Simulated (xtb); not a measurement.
Here is a job for xtb.
```
$ xtb mol.xyz --gfn 2 --grad --json

# file mol.xyz
7

O     -0.55270887     1.35278782     0.31094223
S     -0.08041867    -0.12569137    -0.01074187
O     -0.62676941    -0.48852650    -1.26558736
O     -0.27441856    -0.91999660     1.14521182
O      1.47921766     0.09531076    -0.18718448
H     -0.79115034     1.75123860    -0.52439176
H      1.87528245    -0.05678066     0.66920393
```

Task: What does this run give for the partial charges in atom order, total energy, dipole moment, HOMO-LUMO gap?

Result: 
```yaml
partial_charges_in_atom_order: O1 -0.56, S2 1.62, O3 -0.62, O4 -0.62, O5 -0.56, H6 0.36, H7 0.36
total_energy: -20.5519 Eh
dipole_moment: 3.35 D
HOMO-LUMO gap: 8.82 eV
```
